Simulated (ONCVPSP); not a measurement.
**Building the ONCV potential for zinc (PBE, scalar-relativistic).**

The input file (ONCVPSP 4.0.1):

```
# ATOM AND REFERENCE CONFIGURATION
# atsym  z   nc   nv     iexc    psfile
  Zn 30.00    3    5        4      upf
#
#   n    l    f
    1    0    2.00
    2    0    2.00
    2    1    6.00
    3    0    2.00
    3    1    6.00
    3    2   10.00
    4    0    1.00
    4    1    1.00
#
# PSEUDOPOTENTIAL AND OPTIMIZATION
# lmax
    2
#
#   l,   rc,      ep,       ncon, nbas, qcut
    0    1.15    0.00    4    7   11.30
    1    1.20    0.00    5    9   12.80
    2    1.05    0.00    4    9   13.30
#
# LOCAL POTENTIAL
# lloc, lpopt,  rc(5),   dvloc0
    2    5    1.05    0.00
#
# VANDERBILT-KLEINMAN-BYLANDER PROJECTORs
# l, nproj, debl
    0    2    2.90
    1    2    2.30
    2    0    3.40
#
# MODEL CORE CHARGE
# icmod, fcfact, rcfact
    0    0.00    0.00
#
# LOG DERIVATIVE ANALYSIS
# epsh1, epsh2, depsh
   -6.00    5.00    0.04
#
# OUTPUT GRID
# rlmax, drl
    6.00    0.01
#
# TEST CONFIGURATIONS
# ncnf
    4
# nvcnf
#   n    l    f
    5
    3    0    2.00
    3    1    6.00
    3    2   10.00
    4    0    2.00
    4    1    0.00
#
    5
    3    0    2.00
    3    1    6.00
    3    2   10.00
    4    0    1.00
    4    1    0.00
#
    5
    3    0    2.00
    3    1    6.00
    3    2   10.00
    4    0    0.00
    4    1    0.00
#
    5
    3    0    2.00
    3    1    6.00
    3    2    9.00
    4    0    0.00
    4    1    0.00
#
```

Command:

```bash
oncvpsp.x < Zn.dat > Zn.out
```

The program printed (shortened: citation, most of the input echo, consistency checks and plot data are left out):

```
ONCVPSP  (Optimized Norm-Conservinng Vanderbilt PSeudopotential)
scalar-relativistic version 4.0.1

#   n    l    f        energy (Ha)
    1    0    2.00    -3.5014717E+02
    2    0    2.00    -4.2646294E+01
    2    1    6.00    -3.6976010E+01
    3    0    2.00    -4.8317274E+00
    3    1    6.00    -3.1477520E+00
    3    2   10.00    -4.5364362E-01
    4    0    1.00    -2.7200652E-01
    4    1    1.00    -7.7203441E-02

Reference configufation results
  iterations    35
  all-electron total energy (Ha)   -1.79583182D+03

Begin loop to  construct optimized pseudo wave functions
and semi-local pseudopoentials for all angular momenta

Calculating optimized projector #   1

 for l=   0

    Fraction of norm inside rc  0.949152
    Optimizing pswf for qcut=  11.30 a_B^-1,  ecut=  63.81 Ha
    Residual kinetic energy error=  9.41D-07 Ha

    Energy error per electron        Cutoff
         Ha          eV             Ha
         0.01000     0.27211       30.30
         0.00100     0.02721       42.36
         0.00010     0.00272       50.90
         0.00001     0.00027       57.27

Calculating optimized projector #   2

 for l=   0

    Fraction of norm inside rc  0.040164
    Optimizing pswf for qcut=  11.30 a_B^-1,  ecut=  63.81 Ha
    Residual kinetic energy error=  1.20D-06 Ha

    Energy error per electron        Cutoff
         Ha          eV             Ha
         0.01000     0.27211       11.34
         0.00100     0.02721       36.62
         0.00010     0.00272       48.18
         0.00001     0.00027       56.86

Calculating optimized projector #   1

 for l=   1

    Fraction of norm inside rc  0.934999
    Optimizing pswf for qcut=  12.78 a_B^-1,  ecut=  81.72 Ha
    Residual kinetic energy error=  3.51D-08 Ha

    Energy error per electron        Cutoff
         Ha          eV             Ha
         0.01000     0.27211       40.02
         0.00100     0.02721       50.61
         0.00010     0.00272       59.98
         0.00001     0.00027       67.45

Calculating optimized projector #   2

 for l=   1

    Fraction of norm inside rc  0.014689
    Optimizing pswf for qcut=  12.78 a_B^-1,  ecut=  81.72 Ha
    Residual kinetic energy error=  2.58D-09 Ha

    Energy error per electron        Cutoff
         Ha          eV             Ha
         0.01000     0.27211       22.49
         0.00100     0.02721       35.21
         0.00010     0.00272       46.48
         0.00001     0.00027       56.55

Calculating optimized projector #   1

 for l=   2

    Fraction of norm inside rc  0.707899
    Optimizing pswf for qcut=  13.31 a_B^-1,  ecut=  88.59 Ha
    Residual kinetic energy error=  8.89D-05 Ha

    Energy error per electron        Cutoff
         Ha          eV             Ha
         0.01000     0.27211       67.48
         0.00100     0.02721       78.21
         0.00010     0.00272       89.04
         0.00001     0.00027      266.51

Construct Vanderbilt / Kleinmman-Bylander projectors

B matrix Hermiticity error, ll=   0
   1   2    5.8343E-04

  Orthonormal projector coefficients -1.8386E+01  1.7026E+01

B matrix Hermiticity error, ll=   1
   1   2    2.1964E-04

  Orthonormal projector coefficients  9.6637E+00 -4.2415E+00

Pseudoatom total energy -224.154998

Diagnostic tests using Vanderbilt-Kleinman-Bylander pseudopotentials
  1 or more projectors used as specified by nproj input data

   l    rcore       rmatch      e in        delta e   norm test  slope test

   0   1.1531527   1.1881649  -4.8317274   0.0000176   0.9999717   0.9999541
   0   1.1531527   1.1881649  -0.2720065   0.0000084   1.0000618   1.0000508

   1   1.2024657   1.2389752  -3.1477520  -0.0000071   1.0002811   1.0002829
   1   1.2024657   1.2389752  -0.0772034   0.0000042   1.0000691   1.0000625

   2   1.0541857   1.0861931  -0.4536436  -0.0000056   0.9999986   1.0000140

 Testing for bound ghosts
   n   l    E NL Schr. Eq   E Basis Diag.   E Cutoff

       0                      -10.568052    142.97  WARNING - GHOST(-)
   1   0       -4.831710       -4.831647    142.97
   2   0       -0.271998       -0.087453    142.97

   2   1       -3.147759       -3.147743    274.30
   3   1       -0.077199        0.231744    274.30

 Testing for highly-localized positive-energy ghosts
       l    <radius>/rc     E Basis Diag.   E Cutoff

Test configuration 0

   n   l     f        eae           eps        diff
   1   0  2.0000 -350.14717402
   2   0  2.0000  -42.64629352
   2   1  6.0000  -36.97601048
   3   0  2.0000   -4.83172740   -4.83170975    1.76D-05
   3   1  6.0000   -3.14775197   -3.14775909   -7.12D-06
   3   2 10.0000   -0.45364362   -0.45364920   -5.57D-06
   4   0  1.0000   -0.27200652   -0.27199813    8.39D-06
   4   1  1.0000   -0.07720344   -0.07719925    4.20D-06

    Total energies and differences
      AE_ref= -1.79583182D+03  AE_tst= -1.79583182D+03  dif=  0.00D+00
      PS_ref= -2.24154998D+02  PS_tst= -2.24154998D+02  dif= -6.82D-13
      PSP excitation error=  6.82D-13

Test configuration 1

   n   l     f        eae           eps        diff
   1   0  2.0000 -350.06445616
   2   0  2.0000  -42.56792348
   2   1  6.0000  -36.89736575
   3   0  2.0000   -4.74920109   -4.74946250   -2.61D-04
   3   1  6.0000   -3.06498485   -3.06511298   -1.28D-04
   3   2 10.0000   -0.37265387   -0.37255229    1.02D-04
   4   0  2.0000   -0.21971926   -0.21973921   -2.00D-05

    Total energies and differences
      AE_ref= -1.79583182D+03  AE_tst= -1.79601874D+03  dif= -1.87D-01
      PS_ref= -2.24154998D+02  PS_tst= -2.24341963D+02  dif= -1.87D-01
      PSP excitation error=  3.57D-05

Test configuration 2

   n   l     f        eae           eps        diff
   1   0  2.0000 -350.42135238
   2   0  2.0000  -42.91734076
   2   1  6.0000  -37.24740084
   3   0  2.0000   -5.10449800   -5.10428645    2.12D-04
   3   1  6.0000   -3.42081080   -3.42064057    1.70D-04
   3   2 10.0000   -0.72618666   -0.72620067   -1.40D-05
   4   0  1.0000   -0.51441851   -0.51438558    3.29D-05

    Total energies and differences
      AE_ref= -1.79583182D+03  AE_tst= -1.79565534D+03  dif=  1.76D-01
      PS_ref= -2.24154998D+02  PS_tst= -2.23978513D+02  dif=  1.76D-01
      PSP excitation error= -1.28D-05

Test configuration 3

   n   l     f        eae           eps        diff
   1   0  2.0000 -350.83756540
   2   0  2.0000  -43.32207430
   2   1  6.0000  -37.65307431
   3   0  2.0000   -5.51656336   -5.51586849    6.95D-04
   3   1  6.0000   -3.83325218   -3.83280478    4.47D-04
   3   2 10.0000   -1.13393886   -1.13420348   -2.65D-04

    Total energies and differences
      AE_ref= -1.79583182D+03  AE_tst= -1.79497759D+03  dif=  8.54D-01
      PS_ref= -2.24154998D+02  PS_tst= -2.23300791D+02  dif=  8.54D-01
      PSP excitation error=  1.72D-05

Test configuration 4

psatom: WARNING lschvkbb convergence error n,l,iter=   3   1   3
ea(ii),et,emin,emax -7.719925E-02 -8.491917E-02 -8.491917E-02 -8.491917E-02
run_config: WARNING for fully non-local PS atom, stg. 1
 WARNING no output for configuration 5
```

Note: ghosts flagged at negative energy: s at -287.6 eV; no localised positive-energy state flagged. A true bound ghost makes a file unfit for plane-wave use.

The run took about 4.1 s on one core of a shared server CPU.
